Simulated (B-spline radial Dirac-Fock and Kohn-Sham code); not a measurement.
## Form factor and incoherent scattering function of Md⁴⁸⁺

System: the Md⁴⁸⁺ ion in the configuration 1s2 2s2 2p6 3s2 3p6 3d10 4s2 4p6 4d10 4f7.

Input file task.json (cfg lists n, l and occupation; rrms is the nuclear radius in fm):

```json
{"items": [{
  "Z": 101,
  "q": 48,
  "cfg": [[1, 0, 2], [2, 0, 2], [2, 1, 6], [3, 0, 2], [3, 1, 6], [3, 2, 10], [4, 0, 2], [4, 1, 6], [4, 2, 10], [4, 3, 7]],
  "A": 258,
  "rrms": 5.8921,
  "do": ["scatter"],
  "s": [0.0, 0.05, 0.1, 0.15, 0.2, 0.25, 0.3, 0.35, 0.4, 0.45, 0.5, 0.6, 0.7, 0.8, 0.9, 1.0, 1.1, 1.2, 1.4, 1.6, 1.8, 2.0, 2.5, 3.0, 3.5, 4.0, 5.0, 6.0],
  "pz": [0, 0.1, 0.2, 0.3, 0.4, 0.5, 0.6, 0.8, 1.0, 1.2, 1.4, 1.6, 1.8, 2.0, 2.5, 3.0, 4.0, 5.0, 7.0, 10.0, 15.0, 20.0, 30.0, 40.0, 60.0, 100.0],
  "hv_scatter": [1000, 2000, 5000, 10000, 20000, 30000, 50000, 200000]
}]}
```

Run with: `python xray_run.py task.json out`

The computed values come from a radial B-spline solver: Dirac-Fock densities. f₀ is the Fourier transform of the spherical electron density, S the Waller-Hartree incoherent function, and s = sin θ/λ.

```csv
s (Å⁻¹),f₀,S
0,53.000,0.000
0.05,52.952,0.035
0.1,52.809,0.141
0.15,52.571,0.316
0.2,52.241,0.557
0.25,51.821,0.863
0.3,51.315,1.231
0.35,50.726,1.655
0.4,50.058,2.133
0.45,49.318,2.659
0.5,48.510,3.228
0.6,46.714,4.474
0.7,44.721,5.831
0.8,42.584,7.258
0.9,40.355,8.719
1,38.084,10.185
1.1,35.820,11.631
1.2,33.602,13.042
1.4,29.440,15.721
1.6,25.793,18.189
1.8,22.746,20.463
2,20.294,22.572
2.5,16.244,27.245
3,13.897,31.124
3.5,12.111,34.235
4,10.467,36.701
5,7.694,40.340
6,5.972,42.959
```

f₀ starts at the number of electrons, 53, and has fallen to half at s ≈ 1.56 Å⁻¹. The sum of ⟨r²⟩ over the electrons is 2.602 bohr².
